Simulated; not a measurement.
Calculated with an electronic-structure code (gas phase, PBE0-D4/def2-TZVP geometries, no zero-point term in ΔE). CBS: MP2 limit from def2 TZ/QZ plus the TZ coupled-cluster correction, frozen cores. Functionals use def2-TZVPP. B3LYP here is the variant with VWN-RPA as its local correlation; programs differ in this. One conformer a species, not always the lowest.

Reaction (ligand exchange at a B–S bond): `BSCO` + `N=C(O)Cl` → `BOC(=N)Cl` + `OCS`

| level | ΔE (kJ/mol) | difference from CCSD(T)/CBS |
| --- | --- | --- |
| PBE-D4 | 29.8 | 17.9 |
| B3LYP-D4 | 12.8 | 0.9 |
| BHLYP-D4 | 6.1 | -5.8 |
| r2SCAN | 26.0 | 14.1 |
| PBE0 | 24.0 | 12.1 |
| CAM-B3LYP | 6.4 | -5.5 |
| CCSD/def2-SVP | 3.7 | -8.2 |
| HF/def2-TZVPP | -5.5 | -17.4 |
| CCSD/def2-TZVPP | 6.5 | -5.4 |
| SCS-MP2/def2-QZVPP | 8.2 | -3.7 |
| CCSD(T)/CBS | 11.9 | 0 |

What do rigid-rotor, harmonic-oscillator terms from PBE0-D4/def2-TZVP frequencies (298.15 K, 1 bar) make of the CCSD(T)/CBS value? (An estimate is asked.)

The calculation gave: ΔZPE = -8.4 kJ/mol, ΔH = +4.8 kJ/mol, ΔS = 5 J/(mol·K), ΔG = +3.3 kJ/mol. Modes under 50 cm⁻¹ make the entropy rough.

Largest T1 diagnostic among the species: 0.014.

From BLYP to BHLYP (50 % exact exchange), in def2-TZVPP and without D4, ΔE moves by −10.5 kJ/mol. Leaving LDA and LC-ωPBE aside and taking each functional with its dispersion term where it has one, the values spread over 23.8 kJ/mol, from BHLYP-D4 to PBE-D4.

CCSD(T)/CBS has its own doubt, a few kJ/mol and more with outer-core shells, so smaller differences from it don't rank the levels.

Wall-clock times of runs on species here (6 to 9 atoms): CCSD(T)/def2-SVP single point (4 runs), 0.7 to 7.5 s each; PBE0-D4/def2-TZVPP single point (4 runs), 1.2 to 6 s each; MP2/def2-QZVPP single point (4 runs), 7.5 to 36 s each; PBE0-D4/def2-TZVP vibrational analysis (4 runs), 35 s to 3.9 min each. They ran on 2 threads of various Arm Neoverse and Intel Xeon processors. The hosts were shared, and the program was a development build.
